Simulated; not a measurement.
Reactions of C$_{3}$H$_{6}$Ge (`C[C]1=[CH][GeH2]1`).

Computed with an electronic-structure code on PBE0-D4/def2-TZVP structures; ΔE is electronic, products minus reactants. CCSD(T)/CBS adds triple-zeta CCSD(T) − MP2 to the extrapolated MP2 energy (def2 sets, frozen cores). This one scheme is used for every species, atoms too. Functionals use def2-TZVPP. No spin–orbit coupling; open shells (•) take unrestricted orbitals. Spin–orbit coupling would lower the free atoms: a little for C; clearly for Ge. Bonds to Ge are less sure, by a few kJ/mol each and by 10 to 20 or more in all where they break to atoms, as the def2 sets lack core-valence functions. Scalar relativity is left out up to krypton. Each species was taken in one conformer, which may not be the lowest.

| reaction | CCSD(T)/CBS(def2) (eV) |
| --- | --- |
| `C[C]1=[CH][GeH2]1` → `[CH]1=[CH][GeH2]1` + `[CH2]` (triplet) | 4.72 |
| `C[C]1=[CH][GeH2]1` → `C=C=[CH][GeH3]` | -0.32 |
| `C[C]1=[CH][GeH2]1` → 3 C• + Ge• + 6 H• | ? |
| `C[C]1=[CH][GeH2]1` + `CC[Si]N` → `CC(C)[Si]N` + `[CH]1=[CH][GeH2]1` | 0.26 |
| `C[C]1=[CH][GeH2]1` → `[GeH3][C]1=CC1` | 0.52 |
| `C[C]1=[CH][GeH2]1` + H₂ → `[CH]1=[CH][GeH2]1` + CH₄ | -0.49 |
| `C[C]1=[CH][GeH2]1` + `N[SiH2][SiH2]N` → `CN[SiH2][SiH2]N` + `[CH]1=[CH][GeH2]1` | ? |
| `C[C]1=[CH][GeH2]1` + CH₃OH → `CO[C]1=[CH][GeH2]1` + CH₄ | 0.15 |

(1) Fill in the missing values. (Estimate.)

Largest T1 diagnostic: 0.013, for `CO[C]1=[CH][GeH2]1`.

## Answers

(1) The calculation gave: `C[C]1=[CH][GeH2]1` → 3 C• + Ge• + 6 H•: +38.10 eV; `C[C]1=[CH][GeH2]1` + `N[SiH2][SiH2]N` → `CN[SiH2][SiH2]N` + `[CH]1=[CH][GeH2]1`: +0.64 eV.

Wall-clock times of runs on species here (2 to 15 atoms): PBE0-D4/def2-TZVPP single point (13 runs), 0.05 to 12 s each on 2 to 4 threads, plus one NVIDIA H100 GPU for one of the runs; CCSD(T)/def2-TZVPP single point (13 runs), 0.1 s to 4.5 min each on 2 to 4 threads, plus one NVIDIA H100 GPU for one of the runs. They ran on various AMD EPYC, Arm Neoverse and Intel Xeon processors (where recorded). Some hosts and some GPUs were shared with other jobs. The program was a development build.
